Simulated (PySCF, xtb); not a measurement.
C3H5GeNO, SMILES C=[CH][Ge@@H]1[N]=C[O]1.

xtb 6.7.1 with GFN2-xTB at its own geometry gives an orbital gap of 3.46 eV and a dipole moment of 2.79 D.

Geometry optimised at PBE0-D3(BJ)/def2-SVP. The structure was generated by enumeration; whether it is a known compound was not checked. The values are those of a single conformer.

Q: What does ωB97X/def2-TZVP in PySCF give? (Estimate from the structure and the level; the computed values follow.)

A: gap 10.58 eV (levels -9.81 and 0.78 eV), dipole 2.72 D.
